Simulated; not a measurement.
Results of a calculation; reference values are marked as such.
Species: Ho3+. Configuration: [Xe] 4f10 (the NIST ground configuration).

Code: a radial shooting solver on a logarithmic mesh with Libxc functionals. Model: scalar-relativistic Kohn-Sham, LDA (Slater exchange, Perdew-Wang correlation), spin-polarised, spherical densities, finite nucleus; open shells are filled with parallel spins first (spin-orbit coupling, left out, can overturn this in heavy ions); Fermi nuclear charge, rms radius 5.2022 fm.

Energy parts (Ry):
total: -25211.1069
kinetic: 27253.9843
electron-nucleus: -61642.8316
Hartree: 9700.1973
exchange-correlation: -522.4568

Orbitals (lengths in bohr, moments of r in powers of bohr; <r^-3> diverges for s and p1/2):
orbital  occ.  eigenvalue (Ry)  <r^-3>
1s up       1        -4076.930       -
1s down     1        -4076.930       -
2s up       1        -684.0626       -
2s down     1        -684.0569       -
2p up       3        -606.6454   13530
2p down     3        -606.6413   13530
3s up       1        -154.7209       -
3s down     1        -154.5908       -
3p up       3        -131.0546    2894
3p down     3        -130.9253    2898
3d up       5        -100.9173   386.1
3d down     5        -100.8165   386.7
4s up       1        -32.58532       -
4s down     1        -32.31927       -
4p up       3        -24.78043   656.3
4p down     3        -24.51891   655.3
4d up       5        -14.22584   73.56
4d down     5        -13.97119   73.33
4f up       7         -2.70191   10.57
4f down     3         -2.47625   10.31
5s up       1         -5.96394       -
5s down     1         -5.84279       -
5p up       3         -4.06559   91.49
5p down     3         -3.97590   88.50
5d up       0         -1.86573   5.371
5d down     0         -1.82670   5.077
5f up       0         -0.65497  0.2162
5f down     0         -0.65084  0.2325
6s up       0         -1.72533       -
6s down     0         -1.70805       -
6p up       0         -1.28575   16.31
6p down     0         -1.27307   16.06

The highest occupied level is 4f down at -33.691 eV. Spin moment in Bohr magnetons: 4. The electron density at the nucleus is 8.438e+05 e/bohr^3 (large components only). For comparison, the ionisation energy in NIST's Atomic Spectra Database is 42.5 eV (semi-empirical). In exact Kohn-Sham theory the highest level is minus the ionisation energy, but local and semilocal functionals leave it too shallow, through self-interaction and a potential that decays too fast; potentials with the right tail come closer.

Cost: the calculation behind this took 0.27 s (wall time) on one thread (processor not recorded).
